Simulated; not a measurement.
The numbers below are computed, except where a source is named.
Species: P3+. Configuration: [He] 2s2 2p5 3s2 4f1 (not the ground configuration). Code: a radial shooting solver on a logarithmic mesh with Libxc functionals. Model: non-relativistic Kohn-Sham, PBEsol, spin-polarised, spherical densities, point nucleus; open shells are filled with parallel spins first.

Radial electron density D(r) = 4 pi r^2 rho(r):

```
   r/bohr * D(r) (the largest magnitude, 17.1, reaches the edge; | marks zero)
  0.01419 |           *
  0.01626 |             *
  0.01848 |                *
  0.02117 |                    *
  0.02406 |                        *
  0.02757 |                             *
  0.03133 |                                 *
   0.0359 |                                      *
   0.0408 |                                           *
  0.04674 |                                               *
  0.05312 |                                                   *
  0.06038 |                                                     *
  0.06917 |                                                      *
  0.07862 |                                                     *
  0.09007 |                                                   *
   0.1024 |                                               *
   0.1173 |                                          *
   0.1333 |                                      *
   0.1527 |                                  *
   0.1736 |                                *
   0.1989 |                                *
    0.226 |                                   *
    0.259 |                                       *
   0.2943 |                                           *
   0.3372 |                                              *
   0.3832 |                                              *
   0.4391 |                                           *
    0.499 |                                     *
   0.5717 |                             *
   0.6498 |                     *
   0.7444 |              *
   0.8461 |         *
   0.9616 |      *
    1.102 |     *
    1.252 |     *
    1.435 |     *
     1.63 |    *
    1.868 |   *
    2.123 | *
    2.432 | *
    2.765 |*
    3.167 |*
      3.6 |*
    4.124 |*
    4.687 |*
     5.37 |*
    6.104 *
    6.993 *
    7.948 *
    9.106 *
    10.35 *
    11.86 *
```

D(r) has 2 maxima, at r = 0.0697, 0.365 bohr, and minima at 0.184 bohr, inside which lie 2.21 electrons.

Cost: the calculation behind this took 0.09 s of wall time on one thread of Arm Neoverse V2. The host was shared with other jobs, which can slow a run.
